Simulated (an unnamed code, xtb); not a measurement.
One start relaxed at several levels (xtb for GFN2-xTB, else the unnamed code in def2-TZVP; correlated levels with the program's default frozen cores; the unnamed code runs restricted): GeF4, start shape: square pyramidal with the centre at the apex.

```xyz
5

Ge     0.1873     0.3970     0.4178
F     -0.1325     1.0958    -1.2014
F     -1.5893     0.1806     0.3210
F      0.0389    -1.2943     0.9925
F      1.4957    -0.3791    -0.5299
```
Charge 0, spin multiplicity 1.

MP2 started from a stationary point reached with PBE-D3(BJ)/def2-TZVP. The start has about C4v symmetry, whose symmetry elements a relaxation tends to keep; here the pyramid flattens, and the first stationary point is square planar (D4h) at every level. Saddle points are then followed down their imaginary modes, and whether a run stops on one can hang on numerical noise. Bonds are judged by distance (1.2 times the sum of covalent radii, 1.32 for bridging hydrogen, 1.5 where pieces are held stiffly; atoms across a flat four-ring of two O, N, S or halogen bridges, and doubly bridged s-block atoms, are not joined).

```csv
level,first stationary point,lowering from it (kcal/mol),final structure,point group,F–Ge bonds (Å),lowest mode (cm⁻¹),"rough cost (core-s, shared machine)"
GFN2-xTB,"first-order saddle, 126i cm⁻¹",21.2,"same bonds, tetrahedral",Td,1.673,132,-
PBE-D3(BJ),"first-order saddle, 164i cm⁻¹",40.2,"same bonds, tetrahedral",Td,1.717,186,40
MP2,"first-order saddle, 187i cm⁻¹",48.8,"same bonds, tetrahedral",Td,[?],[?],200 (from a pre-relaxed start)
```

**Question.** Estimate the withheld MP2 entries.

**Answer.** 
- MP2, F–Ge bonds (Å): 1.691
- MP2, lowest mode (cm⁻¹): 205
